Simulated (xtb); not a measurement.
xtb input (GFN2-xTB):

```bash
xtb mol.xyz --gfn 2 --sp --chrg 1 --uhf 1
```
mol.xyz:
```
2

In    -0.00000000    -0.00000000    -0.30797384
F      0.00000000     0.00000000     1.67674645
```

End of the output:

```
         :::::::::::::::::::::::::::::::::::::::::::::::::::::
         ::                     SUMMARY                     ::
         :::::::::::::::::::::::::::::::::::::::::::::::::::::
         :: total energy              -5.472416009096 Eh    ::
         :: gradient norm              0.025070964521 Eh/a0 ::
         :: HOMO-LUMO gap              8.808921948335 eV    ::
         ::.................................................::
         :: SCC energy                -5.473705070011 Eh    ::
         :: -> isotropic ES            0.144641548650 Eh    ::
         :: -> anisotropic ES          0.001330358975 Eh    ::
         :: -> anisotropic XC         -0.000195883836 Eh    ::
         :: -> dispersion             -0.000345679246 Eh    ::
         :: repulsion energy           0.001289060916 Eh    ::
         :: add. restraining           0.000000000000 Eh    ::
         :: total charge               1.000000000001 e     ::
         :::::::::::::::::::::::::::::::::::::::::::::::::::::

           -------------------------------------------------
          |                Property Printout                |
           -------------------------------------------------

    * Orbital Energies and Occupations

         #    Occupation            Energy/Eh            Energy/eV
      -------------------------------------------------------------
         1        2.0000           -1.0914244             -29.6992
         2        2.0000           -0.8554245             -23.2773
         3        2.0000           -0.8002526             -21.7760
         4        2.0000           -0.8002526             -21.7760
         5        1.0000           -0.7726944             -21.0261 (HOMO)
         6                         -0.4489725             -12.2172 (LUMO)
         7                         -0.4489725             -12.2172
         8                         -0.3818071             -10.3895
         9                         -0.3218839              -8.7589
        10                         -0.3218839              -8.7589
        11                         -0.2917574              -7.9391
        12                         -0.2917574              -7.9391
        13                          0.0816062               2.2206
      -------------------------------------------------------------
                  HL-Gap            0.3237219 Eh            8.8089 eV
             Fermi-level           -0.6984889 Eh          -19.0068 eV

     #   Z          covCN         q      C6AA      α(0)
Note: The following floating-point exceptions are signalling: IEEE_DENORMAL
normal termination of xtb
     1  49 In       0.686     0.982   482.091    57.627
     2   9 F        0.686     0.018     9.222     3.585

 Mol. C6AA /au·bohr⁶  :        597.858396
 Mol. C8AA /au·bohr⁸  :      76806.852380
 Mol. α(0) /au        :         61.212813

Wiberg/Mayer (AO) data.
largest (>0.10) Wiberg bond orders for each atom

 ---------------------------------------------------------------------------
     #   Z sym  total        # sym  WBO       # sym  WBO       # sym  WBO
 ---------------------------------------------------------------------------
     1  49 In   0.956 --     2 F    0.956
     2   9 F    0.956 --     1 In   0.956
 ---------------------------------------------------------------------------

Topologies differ in total number of bonds
Writing topology from bond orders to xtbtopo.mol

molecular dipole:
                 x           y           z       tot (Debye)
 q only:        0.000       0.000      -0.513
   full:       -0.000       0.000      -0.828       2.104
molecular quadrupole (traceless):
                xx          xy          yy          xz          yz          zz
 q only:       -0.258       0.000      -0.258       0.000       0.000       0.516
  q+dip:       -0.256       0.000      -0.256      -0.000       0.000       0.512
   full:        0.565       0.000       0.565      -0.000      -0.000      -1.130

           -------------------------------------------------
          | TOTAL ENERGY               -5.472416009096 Eh   |
          | GRADIENT NORM               0.025070964521 Eh/α |
          | HOMO-LUMO GAP               8.808921948335 eV   |
           -------------------------------------------------

------------------------------------------------------------------------
------------------------------------------------------------------------
 total:
 SCF:
```
